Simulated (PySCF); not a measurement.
# MH₂ across the actinides

Level: PBE0, basis family def2-TZVP, scalar-relativistic core potentials from Rb on and no relativity for lighter atoms (small-core Stuttgart RSC 1997 on actinides).

Each entry is the lowest minimum that a search over a few typed start shapes (and spin states, where more than one is plausible) found, or that minimum re-optimised at the stated level; isomers with ligand–ligand bonds, or fragments after loss of a ligand pair, can lie lower. Open shells are unrestricted; no spin–orbit coupling; PySCF with density fitting.

| molecule | 2S+1 | point group | mean bond to the central atom (Å) | gap (eV) | polar-tensor charge of the central atom | dipole (D) |
| --- | --- | --- | --- | --- | --- | --- |
| BkH₂ | 8 | C2v | 1.974 | – | 0.96 | 4.08 |
| CfH₂ | ? | ? | ? | ? | ? | ? |
| MdH₂ | 2 | C2v | 2.022 | – | 1.06 | 5.72 |
| NoH₂ | 1 | C2v | 2.030 | 4.16 | 1.07 | 5.68 |

(1) Fill in the row of CfH₂.

Answers

(1) 2S+1: 5; point group: C2v; mean bond to the central atom (Å): 2.035; polar-tensor charge of the central atom: 1.05; dipole (D): 5.50.

The bond length does not run in one direction; the largest change, 0.061 Å, falls between BkH₂ and CfH₂ among the members listed.

Spin–orbit coupling can matter for BkH₂, CfH₂, MdH₂, NoH₂.

Left out of the table are members whose search was unfinished or whose lowest solution was spin-contaminated, unstable, very soft or bonded differently.

Open d and f shells are single-determinant solutions and may miss the true ground state.

Cost: 4 timed runs behind this (inputs of 3 atoms) took 21 s to 2.2 min of wall time each, on 2 to 4 threads of Intel Xeon 6975P-C (Granite Rapids), where recorded. Some hosts were shared, so the times are rough.
